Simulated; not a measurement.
Geometry optimisation, DFT PBEsol, scalar-relativistic, plane waves, PAW.

Input file:

```yaml
crystal:
  lattice:
    - [0.0, 5.43, 5.43]
    - [5.43, 0.0, 5.43]
    - [5.43, 5.43, 0.0]
  atoms:
    - { symbol: Si, position: [0.0, 0.0, 0.0] }
    - { symbol: Si, position: [0.125, 0.125, 0.125] }
    - { symbol: Si, position: [0.0, 0.0, 0.5] }
    - { symbol: Si, position: [0.125, 0.125, 0.625] }
    - { symbol: Si, position: [0.0, 0.5, 0.0] }
    - { symbol: Si, position: [0.125, 0.625, 0.125] }
    - { symbol: Si, position: [0.0, 0.5, 0.5] }
    - { symbol: Si, position: [0.125, 0.625, 0.625] }
    - { symbol: Si, position: [0.5, 0.0, 0.0] }
    - { symbol: Si, position: [0.625, 0.125, 0.125] }
    - { symbol: Si, position: [0.5, 0.0, 0.5] }
    - { symbol: Si, position: [0.625, 0.125, 0.625] }
    - { symbol: Si, position: [0.5, 0.5, 0.0] }
    - { symbol: Si, position: [0.625, 0.625, 0.125] }
    - { symbol: Si, position: [0.5, 0.5, 0.5] }
    - { symbol: Si, position: [0.625, 0.625, 0.625] }
    - { symbol: F, position: [0.37630463, 0.37563192, 0.36766399], spin: 1.0 }
magnetization:
  spin_polarized: true
basis:
  ecutwfc: 420.0
kpoints:
  mp_grid: { grid: [2, 2, 2] }
hamiltonian:
  xc: pbesol
  pseudopotentials: { kind: paw, paw: { folder: soft_1 } }
scf:
  occupations: { method: fermi_dirac, width: 0.02 }
  lower_state_search: "off"
relax:
  f_tol: 0.03
  max_steps: 60
  adjacent_minimum: "off"
```

Run as:

```bash
$ dft run input.yaml --threads 2 --pin off --max-ram 5120MiB --backend cpu --events-out ev --progress --plain --runs-dir out
```

Problem. Where does it end, and by what steps?

Solution. It converged. Limits of this set-up: coarse k mesh, PAW files made for another functional. After 7 steps the energy has fallen by 0.093 eV; Si13 moved furthest, 0.27 Å. Joined: Si13–F17.

| step | energy less start (eV) | largest force component (eV/Å) | accepted |
| --- | --- | --- | --- |
| 0 | 0.0000 | 0.281 | yes |
| 1 | -0.0189 | 0.090 | yes |
| 2 | -0.0222 | 0.071 | yes |
| 3 | -0.0292 | 0.113 | yes |
| 4 | -0.0489 | 0.292 | yes |
| 5 | -0.0847 | 0.148 | yes |
| 6 | -0.0922 | 0.038 | yes |
| 7 | -0.0926 | 0.009 | yes |

```xyz
17
Lattice="0.0000 5.4300 5.4300 5.4300 0.0000 5.4300 5.4300 5.4300 0.0000" Properties=species:S:1:pos:R:3
Si -0.030 -0.030 0.022
Si 1.344 1.345 1.370
Si 2.705 2.706 0.010
Si 4.055 4.055 1.376
Si 2.693 -0.030 2.744
Si 4.099 1.282 4.046
Si 5.467 2.673 2.676
Si 6.768 4.054 4.089
Si -0.030 2.694 2.744
Si 1.282 4.099 4.046
Si 2.673 5.468 2.676
Si 4.053 6.768 4.089
Si 2.869 2.869 5.274
Si 4.098 4.098 6.860
Si 5.467 5.467 5.468
Si 6.881 6.881 6.691
F 3.941 3.941 4.201
```

The run took 35 s on 2 threads of AMD EPYC 9R45 96-Core Processor (Zen 5), on a shared host, peak memory 0.76 GiB.
